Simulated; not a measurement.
Species: H6O2Si3 (charge 0, multiplicity 1), formula H6O2Si3.

**Question.** How many basis functions does frozen-core CCSD(T)/cc-pVTZ // B3LYP-D3(BJ)/def2-TZVP use, how many core orbitals are frozen, and how many electrons are correlated?

**Answer.** 246 basis functions and 17 frozen orbitals, which leaves 30 correlated electrons. Core time is of the order of minutes.
